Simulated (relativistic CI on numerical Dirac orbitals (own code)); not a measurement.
# One change at a time: Rg¹⁰⁶⁺

Base calculation: Dirac-Coulomb-Breit CI, separate exchange-only KLI orbitals for each configuration, model QED (radiative potential, 1s self-energy scaled to tabulated hydrogen-like ionisation energies up to Z = 110 and extrapolated), unscaled Slater integrals.

Configurations in the expansion (outside the closed core 1s2): 2s²2p, 2s2p², 2p³, 2s²3s, 2s²3p, 2s²3d, 2p²3s, 2p²3p, 2s2p3s, 2p²3d, 2s2p3p, 2s²4s, 2s²4p, 2s2p3d, 2s²4d, 2s²4f. Levels of other configurations are missing.

The lowest level and the first level of each name with at least 55 % of one term (blank where a level has no safe partner in the second run):

```
       Level  Base (eV)  Shift (eV)
2s²2p ²P°1/2        0.0         0.0
2s²2p ²P°3/2    10888.0        -1.6
 2s2p² ⁴P3/2    11223.8        -1.4
 2s2p² ²D5/2    11258.5        -1.3
 2s2p² ²D3/2    11410.2        -0.7
 2s2p² ²P1/2    11416.2        -0.8
 2s2p² ⁴P5/2    22146.8        -2.1
 2s2p² ²S1/2    22351.2        -2.0
 2s2p² ²P3/2    22354.0        -1.5
  2p³ ⁴S°3/2    22719.2        -1.7
  2p³ ²D°5/2    22730.5        -1.6
  2p³ ²P°1/2    22848.3        -1.4
 2s²3s ²S1/2    30184.8            
2s²3p ²P°1/2    30337.8
```

At this charge energies of transitions that change n are usually good to better than 1 %, and those within a shell (Δn = 0) to a few per cent.

Q: One thing was changed in a second run, which moved the levels as shown. Which?
A. Breit term removed
B. QED terms removed
C. one mean potential for all configurations
D. only the first 3 configurations

A: D. Only the first 3 configurations. With fewer configurations the levels that remain lose their mixing partners.

LS names give the leading component of a level, which can be under half, so a name can repeat, a term be missing and a line seem to break the LS rules.

Time and hardware: of two timed runs behind this, the shorter took 0.05 s of wall time and the longer 0.41 s, on one thread (processor not recorded).
